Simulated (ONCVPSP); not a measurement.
Configuration tests for lawrencium (ONCV)

| Quantity | Value |
| --- | --- |
| Element | Lr |
| Generator | ONCVPSP 4.0.1 |
| Type | optimised norm-conserving Vanderbilt (ONCV) |
| Functional | PBEsol |
| Relativity | scalar-relativistic |
| Frozen core | [Xe] 4f14 |
| Valence charge | 35 |
| Reference configuration | 5d10 5f14 6s2 6p6 7s2 7p1 |
| Partial waves | 6s+7s: rc 1.65 bohr, ncon 4, nbas 8, qcut 7 1/bohr, 2 projectors; 6p+7p: rc 2.65 bohr, ncon 5, nbas 10, qcut 4.6 1/bohr, 2 projectors; 5d: rc 0.95 bohr, ncon 3, nbas 8, qcut 17.7 1/bohr, 3 projectors, debl 3.8 Ha; 5f: rc 0.90 bohr, ncon 4, nbas 7, qcut 12.2 1/bohr, 2 projectors, debl 3.4 Ha |
| Local potential | polynomial inside 0.80 bohr (lpopt 3, dvloc0 0 Ha) |
| Core correction | polynomial model core, fcfact 0.65 |

In the d channel the program set the typed energies aside and used -5.899, 0.250, 4.050 Ha.

Energies are relative to the spin-unpolarised reference configuration 5d10 5f14 6s2 6p6 7s2 7p1; without spin polarisation the order of configurations can differ from experiment. Not all tests gave a result: 1 of 4 tests not solved or not reliable.

```json
{"valence configuration": "5d10 5f14 6s2 6p6 7s2 7p0", "charge": "+1", "ΔE all-electron (eV)": "3.853", "error AE − PS (meV)": "-2.5"}
{"valence configuration": "5d10 5f14 6s2 6p6 7s1 7p0", "charge": "+2", "ΔE all-electron (eV)": "18.696", "error AE − PS (meV)": "-11"}
{"valence configuration": "5d10 5f14 6s2 6p6 7s1 7p2", "charge": "0", "ΔE all-electron (eV)": "4.887", "error AE − PS (meV)": "-3.1"}
```

Note: ghosts flagged at negative energy: s at -502.0 eV, p at -160.9 eV; no localised positive-energy state flagged. A true bound ghost makes a file unfit for plane-wave use.

Run time: the ONCVPSP run behind this took 7.8 s of wall time on one thread (processor not recorded).
